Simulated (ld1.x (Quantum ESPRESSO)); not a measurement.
**Pseudopotential generation for einsteinium: ultrasoft, PBE, scalar-relativistic.**

* Element: Es
* Generator: ld1.x (Quantum ESPRESSO) 7.5
* Type: ultrasoft
* Functional: PBE
* Relativity: scalar-relativistic
* Frozen core: [Xe] 4f14 5d10
* Valence charge: 21
* Reference configuration: 5f10 6s2 6p6 6d0 7s0 7p0 (charge +3)
* Partial waves: 6s (bound): rcut 1.60, rcutus 1.70 bohr; 7s (bound, empty): rcut 1.60, rcutus 1.70 bohr; 6p (bound): rcut 2.10, rcutus 2.95 bohr; 7p (bound, empty): rcut 2.10, rcutus 2.95 bohr; 6d (bound, empty): rcut 2.45, rcutus 3.40 bohr; 6d channel at -1.2 Ry: rcut 2.45, rcutus 3.40 bohr; 5f (bound): rcut 0.75, rcutus 1.00 bohr; 5f channel at -2.05 Ry: rcut 0.75, rcutus 1.00 bohr
* Local potential: all-electron potential smoothed inside 2.60 bohr (lloc = -2)
* Core correction: none
* Augmentation charge: PSQ, radius 0.60 bohr

All-electron outer shells of the reference configuration (PBE, scalar-relativistic, ld1.x):

| shell | level (eV) | outermost node (bohr) | outermost maximum (bohr) |
| --- | --- | --- | --- |
| 5p | -302.66 | 0.36 | 0.62 |
| 5d | -161.84 | 0.38 | 0.69 |
| 6s | -87.16 | 0.67 | 1.15 |
| 6p | -52.25 | 0.77 | 1.41 |
| 5f | -33.87 | 0.38 | 0.84 |
| 7s | -24.26 | 1.49 | 2.73 |
| 6d | -23.45 | 0.92 | 1.95 |
| 7p | -17.02 | 1.86 | 3.46 |

**Question.** Does the generator finish with these settings?

**Answer.** No. ld1.x (Quantum ESPRESSO) 7.5 stopped with "find_q: too many iterations": no Bessel wave vectors were found that match the logarithmic derivative at the chosen radius.

Run time: the calculation behind this lasted 0.34 s of wall time on one thread (processor not recorded).
